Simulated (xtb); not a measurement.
xtb input (GFN2-xTB):

```bash
xtb mol.xyz --gfn 2 --sp --chrg -1 --uhf 0
```
mol.xyz:
```
3

Y      0.81365442    -0.01054035    -0.00182039
I     -0.27710271     2.00525149    -1.63780038
I     -0.32162412    -1.99749539     1.63913991
```

Output:

```
           -------------------------------------------------
          |                Calculation Setup                |
           -------------------------------------------------

           -------------------------------------------------
          |                 G F N 2 - x T B                 |
           -------------------------------------------------

        Reference                      10.1021/acs.jctc.8b01176
      * Hamiltonian:
        H0-scaling (s, p, d)           1.850000    2.230000    2.230000
        zeta-weighting                 0.500000
      * Dispersion:
        s8                             2.700000
        a1                             0.520000
        a2                             5.000000
        s9                             5.000000
      * Repulsion:
        kExp                           1.500000    1.000000
        rExp                           1.000000
      * Coulomb:
        alpha                          2.000000
        third order                    shell-resolved
        anisotropic                    true
        a3                             3.000000
        a5                             4.000000
        cn-shift                       1.200000
        cn-exp                         4.000000
        max-rad                        5.000000

          ...................................................
          :                      SETUP                      :
          :.................................................:
          :  # basis functions                  30          :
          :  # atomic orbitals                  27          :
          :  # shells                            9          :
          :  # electrons                        18          :
          :  max. iterations                   250          :
          :  Hamiltonian                  GFN2-xTB          :
          :  restarted?                      false          :
          :  GBSA solvation                  false          :
          :  PC potential                    false          :
          :  electronic temp.          300.0000000     K    :
          :  accuracy                    1.0000000          :
          :  -> integral cutoff          0.2500000E+02      :
          :  -> integral neglect         0.1000000E-07      :
          :  -> SCF convergence          0.1000000E-05 Eh   :
          :  -> wf. convergence          0.1000000E-03 e    :
          :  Broyden damping             0.4000000          :
          :  net charge                         -1          :
          :  unpaired electrons                  0          :
          ...................................................

 iter      E             dE          RMSdq      gap      omega  full diag
   1     20.3105314  0.203105E+02  0.835E+01    1.40       0.0  T
   2     -4.5729488 -0.248835E+02  0.704E+01    0.03       1.0  T
   3     -5.3729862 -0.800037E+00  0.407E+01    0.07       1.0  T
   4     -7.2660635 -0.189308E+01  0.343E+01    0.85       1.0  T
   5     -8.0454576 -0.779394E+00  0.283E+01    1.17       1.0  T
   6     -8.1975480 -0.152090E+00  0.248E+01    1.11       1.0  T
   7     -0.8585935  0.733895E+01  0.609E+01    0.05       1.0  T
   8     -8.7119200 -0.785333E+01  0.410E+01    0.01       1.0  T
   9     -8.8914580 -0.179538E+00  0.389E+01    0.02       1.0  T
  10     -8.9013457 -0.988772E-02  0.388E+01    0.02       1.0  T
  11     -8.9176961 -0.163504E-01  0.417E+01    0.02       1.0  T
  12     -9.0719124 -0.154216E+00  0.481E+01    0.06       1.0  T
  13     -9.1306196 -0.587072E-01  0.459E+01    0.10       1.0  T
  14     -9.1159876  0.146320E-01  0.421E+01    0.07       1.0  T
  15     -9.1428959 -0.269083E-01  0.382E+01    0.08       1.0  T
  16     -9.1795110 -0.366151E-01  0.302E+01    0.11       1.0  T
  17     -9.1608330  0.186780E-01  0.667E+00    0.09       1.0  T
  18     -9.1862943 -0.254613E-01  0.441E+00    0.04       1.0  T
  19     -9.1688563  0.174380E-01  0.608E+00    0.08       1.0  T
  20     -9.1889656 -0.201092E-01  0.150E+00    0.06       1.0  T
  21     -9.1885168  0.448751E-03  0.135E+00    0.06       1.0  T
  22     -9.1889784 -0.461625E-03  0.961E-01    0.06       1.0  T
  23     -9.1890083 -0.298546E-04  0.873E-01    0.06       1.0  T
  24     -9.1889527  0.555458E-04  0.787E-01    0.06       1.0  T
  25     -9.1888345  0.118220E-03  0.740E-01    0.06       1.0  T
  26     -9.1887834  0.511006E-04  0.737E-01    0.06       1.0  T
  27     -9.1886726  0.110807E-03  0.721E-01    0.06       1.0  T
  28     -9.1886238  0.488568E-04  0.693E-01    0.06       1.0  T
  29     -9.1886144  0.931279E-05  0.643E-01    0.06       1.0  T
  30     -9.1886524 -0.379542E-04  0.589E-01    0.06       1.0  T
  31     -9.1887413 -0.888537E-04  0.531E-01    0.06       1.0  T
  32     -9.1888955 -0.154265E-03  0.452E-01    0.06       1.0  T
  33     -9.1890695 -0.173993E-03  0.362E-01    0.06       1.0  T
  34     -9.1892088 -0.139250E-03  0.273E-01    0.06       1.0  T
  35     -9.1893154 -0.106617E-03  0.174E-01    0.06       1.0  T
  36     -9.1893717 -0.563383E-04  0.824E-02    0.06       1.0  T
  37     -9.1893849 -0.131970E-04  0.351E-02    0.06       1.6  T
  38     -9.1893864 -0.145944E-05  0.189E-02    0.06       3.1  T
  39     -9.1893864 -0.332819E-07  0.803E-03    0.06       7.2  T
  40     -9.1893864 -0.616955E-09  0.980E-04    0.06      58.9  T
  41     -9.1893864 -0.332857E-09  0.598E-04    0.06      96.6  T

   *** convergence criteria satisfied after 41 iterations ***

         #    Occupation            Energy/Eh            Energy/eV
      -------------------------------------------------------------
         1        2.0000           -0.5612834             -15.2733
       ...           ...                  ...                  ...
         3        2.0000           -0.3141753              -8.5491
         4        2.0000           -0.2554311              -6.9506
         5        2.0000           -0.2551218              -6.9422
         6        2.0000           -0.2530380              -6.8855
         7        2.0000           -0.2436211              -6.6293
         8        2.0000           -0.2431077              -6.6153
         9        1.3395           -0.0774287              -2.1069 (HOMO)
        10        0.3635           -0.0753276              -2.0498 (LUMO)
        11        0.2544           -0.0749271              -2.0389
        12        0.0307           -0.0728028              -1.9811
        13        0.0119           -0.0718961              -1.9564
        14                         -0.0242457              -0.6598
       ...                                ...                  ...
        27                          1.8285927              49.7585
      -------------------------------------------------------------
                  HL-Gap            0.0021012 Eh            0.0572 eV
             Fermi-level           -0.0767569 Eh           -2.0887 eV

 SCC (total)                   0 d,  0 h,  0 min,  0.011 sec
 SCC setup                      ...        0 min,  0.000 sec (  1.123%)
 Dispersion                     ...        0 min,  0.000 sec (  0.421%)
 classical contributions        ...        0 min,  0.000 sec (  0.190%)
 integral evaluation            ...        0 min,  0.001 sec (  9.905%)
 iterations                     ...        0 min,  0.009 sec ( 76.389%)
 molecular gradient             ...        0 min,  0.001 sec ( 11.048%)
 printout                       ...        0 min,  0.000 sec (  0.729%)

         :::::::::::::::::::::::::::::::::::::::::::::::::::::
         ::                     SUMMARY                     ::
         :::::::::::::::::::::::::::::::::::::::::::::::::::::
         :: total energy              -9.176934422665 Eh    ::
         :: gradient norm              0.012135996350 Eh/a0 ::
         :: HOMO-LUMO gap              0.057176094469 eV    ::
         ::.................................................::
         :: SCC energy                -9.189386536412 Eh    ::
         :: -> isotropic ES            0.104374243864 Eh    ::
         :: -> anisotropic ES         -0.002658317775 Eh    ::
         :: -> anisotropic XC         -0.012013108969 Eh    ::
         :: -> dispersion             -0.003546920199 Eh    ::
         :: repulsion energy           0.012452113747 Eh    ::
         :: add. restraining           0.000000000000 Eh    ::
         :: total charge              -1.000000000184 e     ::
         :::::::::::::::::::::::::::::::::::::::::::::::::::::

           -------------------------------------------------
          |                Property Printout                |
           -------------------------------------------------

    * Orbital Energies and Occupations

         #    Occupation            Energy/Eh            Energy/eV
      -------------------------------------------------------------
         1        2.0000           -0.5612834             -15.2733
         2        2.0000           -0.5535285             -15.0623
         3        2.0000           -0.3141753              -8.5491
         4        2.0000           -0.2554311              -6.9506
         5        2.0000           -0.2551218              -6.9422
         6        2.0000           -0.2530380              -6.8855
         7        2.0000           -0.2436211              -6.6293
         8        2.0000           -0.2431077              -6.6153
         9        1.3395           -0.0774287              -2.1069 (HOMO)
        10        0.3635           -0.0753276              -2.0498 (LUMO)
        11        0.2544           -0.0749271              -2.0389
        12        0.0307           -0.0728028              -1.9811
        13        0.0119           -0.0718961              -1.9564
        14                         -0.0242457              -0.6598
        15                          0.2009346               5.4677
        16                          0.2227093               6.0602
        17                          0.2264046               6.1608
        18                          0.2283041               6.2125
        19                          0.2284660               6.2169
        20                          0.2284928               6.2176
       ...                                ...                  ...
        27                          1.8285927              49.7585
      -------------------------------------------------------------
                  HL-Gap            0.0021012 Eh            0.0572 eV
             Fermi-level           -0.0767569 Eh           -2.0887 eV

     #   Z          covCN         q      C6AA      α(0)
     1  39 Y        1.560    -0.200  1207.342   123.890
     2  53 I        0.780    -0.400   402.098    34.618
     3  53 I        0.780    -0.400   402.098    34.618

 Mol. C6AA /au·bohr⁶  :       5293.608906
 Mol. C8AA /au·bohr⁸  :     705833.221201
 Mol. α(0) /au        :        193.125188

Wiberg/Mayer (AO) data.
largest (>0.10) Wiberg bond orders for each atom

 ---------------------------------------------------------------------------
     #   Z sym  total        # sym  WBO       # sym  WBO       # sym  WBO
 ---------------------------------------------------------------------------
     1  39 Y    1.839 --     2 I    0.920     3 I    0.920
     2  53 I    0.999 --     1 Y    0.920
     3  53 I    0.999 --     1 Y    0.920
 ---------------------------------------------------------------------------

Topologies differ in total number of bonds
Writing topology from bond orders to xtbtopo.mol

molecular dipole:
                 x           y           z       tot (Debye)
 q only:        0.144      -0.002      -0.000
   full:        1.543      -0.020      -0.003       3.921
molecular quadrupole (traceless):
                xx          xy          yy          xz          yz          zz
 q only:        8.819      -0.177      -7.238       0.159      14.043      -1.581
Note: The following floating-point exceptions are signalling: IEEE_UNDERFLOW_FLAG IEEE_DENORMAL
normal termination of xtb
  q+dip:       19.258      -0.384     -14.980       0.292      26.570      -4.278
   full:       21.048      -0.420     -16.331       0.316      28.830      -4.718

           -------------------------------------------------
          | TOTAL ENERGY               -9.176934422665 Eh   |
          | GRADIENT NORM               0.012135996350 Eh/α |
          | HOMO-LUMO GAP               0.057176094469 eV   |
           -------------------------------------------------

------------------------------------------------------------------------
------------------------------------------------------------------------
 total:
 SCF:
```

This state (charge -1, singlet) is run at the relaxed geometry of the species with charge 0 and multiplicity 2.
